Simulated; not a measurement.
All-electron atom: Zn in [Ar] 3d10 4s2.

Method: scalar-relativistic Kohn-Sham, exchange-only LDA, spin-polarised, spherical densities, finite nucleus; Fermi nuclear charge, rms radius 3.9283 fm; computed with a radial shooting solver on a logarithmic mesh with Libxc functionals.

Energy parts (hartree):
part                   energy
total             -1790.65587
kinetic            1820.32018
electron-nucleus  -4322.16635
Hartree             777.23872
exchange            -66.04842

Orbitals (lengths in bohr, moments of r in powers of bohr; r(max) is where P^2 peaks; r(90%) holds 90 % of the orbital's charge):
orbital  occ.  eigenvalue (hartree)  r(90%)   r(max)     <r^2>   <1/r>
1s          2             -349.2957  0.0900  0.03296  0.003415   30.18
2s          2             -42.42801   0.351   0.1896   0.06060   6.573
2p          6             -36.81425   0.325   0.1521   0.04832   6.457
3s          2              -4.67401    1.02   0.5886    0.5388   2.088
3p          6              -3.00728    1.11   0.5920    0.6039   1.935
3d         10              -0.33271    1.63   0.5637     1.150   1.507
4s          2              -0.19080    4.19    2.094     8.520  0.4881
4p          0              -0.01887    8.22    3.230     30.32  0.2819

The highest occupied level is 4s at -5.192 eV. Summed over all electrons, <r^2> = 33.66 bohr^2, which gives a Langevin (diamagnetic) susceptibility term of -26.7 x 10^-6 cm^3/mol.

Run time: the run behind this took 1.6 s of wall time on one thread (processor not recorded).
